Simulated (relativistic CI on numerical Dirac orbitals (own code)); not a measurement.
**Judd-Ofelt analysis for Cf³⁺**

Method of calculation: Dirac-Coulomb-Breit CI, KLI orbitals optimised for each configuration, model QED (radiative potential, 1s self-energy scaled to tabulated hydrogen-like ionisation energies), valence Slater integrals scaled by 0.85 (own radial code, finite nucleus).

Configuration 5f⁹ alone, in intermediate coupling. Take Ω₂ = 2.53, Ω₄ = 4.31, Ω₆ = 0.67 (10⁻²⁰ cm²) and refractive index n = 1.77 as given. A_ED = 64π⁴e²ν³ n(n² + 2)²/[27h(2J + 1)] Σ Ω_λ |U^λ|², in Gaussian units with ν in cm⁻¹, and A_MD is n³ times the free-ion magnetic-dipole rate; a dash marks a rate that is forbidden or under 2 % of the level's free-ion decay.

Emitting level ⁴K°17/2 at 20515 cm⁻¹ (radiative decay alone: multiphonon quenching in a host is left out, and the level can lie too high or too low):

```
     To  ν (cm⁻¹)  U² squared  U⁴ squared  U⁶ squared  Free-ion A(M1) (s⁻¹)
⁶H°15/2     20515      0.0738      0.0344      0.4822                  5.25
 ⁴F°9/2     12967      0.0000      0.3073      0.0605                     -
⁶F°11/2     12915      0.0000      0.0015      0.0939                     -
⁶H°13/2     12655      0.0111      0.0250      0.0001                     -
⁶H°11/2      8621      0.0000      0.0618      0.0199                     -
 ⁶H°9/2      7265      0.0000      0.0392      0.0034                     -
 ⁴D°3/2      7017      0.0000      0.0000      0.0000                     -
 ⁶F°7/2      6414      0.0000      0.0000      0.0129                     -
 ⁶H°7/2      5531      0.0000      0.0000      0.0301                     -
²K°15/2      4758      0.2179      0.0367      0.5676                  1.32
 ⁶H°5/2      4429      0.0000      0.0000      0.0313                     -
 ⁶F°5/2      3385      0.0000      0.0000      0.0031                     -
 ⁶F°1/2      2818      0.0000      0.0000      0.0000                     -
```

(1) Give the rates, branching ratios and the radiative lifetime.

Answers

(1) The rates are:

| To | λ (nm) | A_ED (s⁻¹) | A_MD (s⁻¹) | β (%) |
| --- | --- | --- | --- | --- |
| ⁶H°15/2 | 487 | 1180 | 29.1 | 60.5 |
| ⁴F°9/2 | 771 | 620 | 0 | 30.9 |
| ⁶F°11/2 | 774 | 31.1 | 0 | 1.6 |
| ⁶H°13/2 | 790 | 57.3 | 0 | 2.9 |
| ⁶H°11/2 | 1160 | 37.3 | 0 | 1.9 |
| ⁶H°9/2 | 1376 | 13.7 | 0 | 0.7 |
| ⁴D°3/2 | 1425 | 0 | 0 | 0.0 |
| ⁶F°7/2 | 1559 | 0.476 | 0 | 0.0 |
| ⁶H°7/2 | 1808 | 0.71 | 0 | 0.0 |
| ²K°15/2 | 2102 | 24.4 | 7.33 | 1.6 |
| ⁶H°5/2 | 2258 | 0.38 | 0 | 0.0 |
| ⁶F°5/2 | 2954 | 0.017 | 0 | 0.0 |
| ⁶F°1/2 | 3549 | 0 | 0 | 0.0 |

τ_rad = 4.99e-04 s. Computed level positions enter as ν³, so measured ones would change the rates. For the strongest line (487 nm) and an assumed effective width Δλ = 7.1 nm (300 cm⁻¹), the Füchtbauer-Ladenburg formula σ = λ⁴A/(8πcn²Δλ) gives a peak emission cross-section of 0.41 × 10⁻²⁰ cm².

Cost: the calculation behind this took 0.19 s (wall time) on one thread (processor not recorded).
